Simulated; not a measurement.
The input:
Input:
```yaml
crystal:
  periodic: [false, false, false]
  atoms:
    - {symbol: C, position_ang: [-0.42467695, 0.10635892, 0.05738058]}
    - {symbol: N, position_ang: [0.71257070, -0.12400999, -0.07270440]}
    - {symbol: H, position_ang: [-1.30546001, -0.62681039, 0.09072546]}
    - {symbol: H, position_ang: [-0.94920641, 1.20609202, -0.04671952]}
basis:
  gaussian:
    orbitals: def2-SVP
hamiltonian:
  xc: pbe
total_charge: -1
relax: {}
```

Give the number of basis functions at the level PBE/def2-SVP.

38

Predict the Mulliken (on the basis functions themselves) charges in atom order from PBE/def2-SVP.

C1 -0.13, N2 -0.45, H3 -0.21, H4 -0.21

What total energy at the end of the optimisation does PBE/def2-SVP give?

-93.785619 Ha

A gas-phase anion may not be bound at this level; its values then depend on the basis.
